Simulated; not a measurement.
C4H12AlN⁺, that is AlMe2(NMe2) with one electron fewer, relaxed as a doublet with UKS PBE-D4/def2-SVP, starting from the PBE-D4/def2-SVP geometry of the neutral singlet. Force threshold 0.02 eV/Å.

Start:

```xyz
18

Al   -0.834   -0.166   -0.191
C    -2.155    0.037    1.259
H    -2.117    1.049    1.718
H    -1.981   -0.689    2.082
H    -3.192   -0.122    0.897
C    -1.258   -0.709   -2.038
H    -2.318   -1.020   -2.141
H    -0.628   -1.558   -2.381
H    -1.090    0.121   -2.759
N     0.898    0.175    0.205
C     1.360    0.566    1.522
C     1.976    0.089   -0.761
H     2.104   -0.158    1.939
H     0.516    0.624    2.239
H     1.863    1.565    1.514
H     1.594   -0.211   -1.758
H     2.508    1.065   -0.886
H     2.753   -0.657   -0.461
```

```tsv
step	energy (eV)	largest force component (eV/Å)	SCF passes
1	-12406.0008	2.955	45
2	-12406.2182	1.631	29
3	-12406.3399	0.192	24
4 (rejected)	-12406.3183	0.580	22
5	-12406.3466	0.019	22
6	-12406.3490	0.036	19
7	-12406.3506	0.051	20
8	-12406.3526	0.104	22
9	-12406.3552	0.103	20
10	-12406.3591	0.177	23
11	-12406.3622	0.118	21
12	-12406.3657	0.034	21
13	-12406.3678	0.033	20
14	-12406.3685	0.068	21
15	-12406.3690	0.019	14
16	-12406.3692	0.007	20
17	-12406.3693	0.003	21
```

Force components are those of the run's own axes.

End:

Cartesian coordinates in Å:
```
Al -0.982 -0.196 -0.223
C -2.172 0.545 1.123
H -1.837 1.527 1.514
H -2.248 -0.154 1.984
H -3.191 0.662 0.702
C -1.142 -1.205 -1.876
H -2.125 -1.718 -1.911
H -0.343 -1.962 -2.008
H -1.099 -0.512 -2.745
N 0.892 0.177 0.203
C 1.418 -0.004 1.530
C 1.816 0.648 -0.795
H 2.353 -0.611 1.512
H 0.676 -0.471 2.205
H 1.708 0.985 1.963
H 1.310 0.866 -1.754
H 2.366 1.550 -0.440
H 2.600 -0.128 -0.984
```

By distances, no bond broke or formed. The bond that changes most is Al1–N10, from 1.81 to 1.96 Å (atoms count from 1).

The force fell under the threshold at step 5, but the optimiser went on and released 0.023 eV more. No frequencies were taken in this run, so the end may be a saddle point.

It took 46 s on 2 threads of AMD EPYC 7R13 on a shared host.
